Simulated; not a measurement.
Isoelectronic series with 26 electrons, all held in the configuration [Ar] 3d6 4s2, which need not be the ground one along the series. Calculated with a radial shooting solver on a logarithmic mesh with Libxc functionals: Dirac Kohn-Sham, LDA (Slater exchange, Perdew-Wang correlation), spin-unpolarised, spherical densities, point nucleus; open shells fill j = l - 1/2 first. Total energies (hartree) and orbital eigenvalues (hartree):

[
 {"ion": "Fe", "E (hartree)": "-1270.22377", "4s1/2": "-0.20134", "3d5/2": "-0.28157", "3d3/2": "-0.28718", "3p3/2": "-2.18168"},
 {"ion": "Se8+", "E (hartree)": "-2398.55037", "4s1/2": "-5.11848", "3d5/2": "-8.62443", "3d3/2": "-8.66666", "3p3/2": "-12.21794"},
 {"ion": "Mo16+", "E (hartree)": "-3915.74325", "4s1/2": "-14.47161", "3d5/2": "-24.57372", "3d3/2": "-24.72244", "3p3/2": "-29.92545"},
 {"ion": "Sn24+", "E (hartree)": "-5835.47735", "4s1/2": "-28.16523", "3d5/2": "-47.72054", "3d3/2": "-48.10244", "3p3/2": "-54.96504"},
 {"ion": "Ce32+", "E (hartree)": "-8177.5204", "4s1/2": "-46.33400", "3d5/2": "-77.99657", "3d3/2": "-78.81282", "3p3/2": "-87.36032"},
 {"ion": "Dy40+", "E (hartree)": "-10968.4226", "4s1/2": "-69.20298", "3d5/2": "-115.3866", "3d3/2": "-116.9317", "3p3/2": "-127.2024"},
 {"ion": "W48+", "E (hartree)": "-14243.6277", "4s1/2": "-97.08778", "3d5/2": "-159.8946", "3d3/2": "-162.5765", "3p3/2": "-174.6201"},
 {"ion": "Pb56+", "E (hartree)": "-18051.0153", "4s1/2": "-130.4195", "3d5/2": "-211.5339", "3d3/2": "-215.8958", "3p3/2": "-229.7725"},
 {"ion": "Th64+", "E (hartree)": "-22456.9106", "4s1/2": "-169.7925", "3d5/2": "-270.3218", "3d3/2": "-277.0661", "3p3/2": "-292.8462"},
 {"ion": "Cf72+", "E (hartree)": "-27556.9272", "4s1/2": "-216.0504", "3d5/2": "-336.2747", "3d3/2": "-346.2878", "3p3/2": "-364.0518"},
 {"ion": "Sg80+", "E (hartree)": "-33497.4311", "4s1/2": "-270.4534", "3d5/2": "-409.4002", "3d3/2": "-423.7794", "3p3/2": "-443.6163"},
 {"ion": "Fl88+", "E (hartree)": "-40524.1240", "4s1/2": "-335.0449", "3d5/2": "-489.6811", "3d3/2": "-509.7597", "3p3/2": "-531.7639"}
]

Run times: 12 timed runs behind this took 0.09 to 0.11 s of wall time each (median 0.095 s), on one thread (processor not recorded).
